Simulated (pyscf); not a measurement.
**Hydrogen shift: H₃C–CH•–Cl → •H₂C–CH₂–Cl**

Gas phase, doublet surface, charge 0. Bonds broken: H2–C4. Bonds formed: H2–C3. Optimised with ωB97X-D3(BJ)/def2-SVP in PySCF. Correlated levels are frozen-core, on RHF or UHF. ΔMP2 is the change of the MP2 total energy from the triple- to the quadruple-zeta basis.

Transition state (Å):

```xyz
7

Cl     1.9523     0.5422    -0.6437
H     -0.3025    -0.5961     0.2033
C      0.9472    -0.3888     0.4369
C     -0.1414     0.2696     1.1907
H      1.4358    -1.2640     0.8734
H     -0.4691     1.2562     0.8579
H     -0.3809    -0.0709     2.2022
```

One imaginary mode, 2028i cm⁻¹; descent along it reached the two sides named.

```csv
bond,change,reactant side (Å),saddle,product side
H2–C4,breaks,1.108,1.323,2.152
H2–C3,forms,2.159,1.288,1.098
```

Electronic energies relative to the reactant's lowest minimum found (kcal/mol):

```tsv
level	barrier	reaction energy	reverse barrier
ωB97X-D3(BJ)/def2-TZVP	47.9	+5.1	42.8
PBE/def2-TZVP	43.1	+5.4	37.7
r²SCAN/def2-TZVP	46.6	+4.8	41.8
B3LYP-D3(BJ)/def2-TZVP	47.2	+4.4	42.9
PBE0-D3(BJ)/def2-TZVP	46.2	+5.1	41.1
M06-2X/def2-TZVP	47.2	+3.8	43.4
ωB97M-D3(BJ)/def2-TZVP	46.9	+4.5	42.4
HF/def2-TZVP	57.9	+2.3	55.7
MP2/def2-QZVPP	47.5	+4.0	43.5
CCSD/def2-TZVPP	49.4	+3.8	45.6
CCSD(T)/def2-TZVPP	47.9	+4.0	43.9
CCSD(T)/def2-TZVPP + ΔMP2(QZVPP)	47.6	+4.0	43.6
```

With CCSD(T)/def2-TZVPP + ΔMP2(QZVPP) energies and thermal terms (ideal gas, 1 atm, RRHO with modes under 100 cm⁻¹ raised to 100, one conformer, R ln 2 for rigid chiral ones), in kcal/mol:

| T (K) | ΔH‡ | ΔG‡ | ΔH | ΔG |
|---|---|---|---|---|
| 298 | 44.6 | 44.9 | +3.9 | +4.2 |
| 600 | 44.4 | 45.3 | +4.0 | +4.5 |
| 900 | 44.2 | 45.8 | +4.0 | +4.7 |
| 1200 | 43.9 | 46.4 | +4.1 | +4.9 |

This is the saddle that the search found; another between the same sides may lie lower. The CCSD(T) − MP2 part came from the unnamed code, without density fitting, on the same reference.
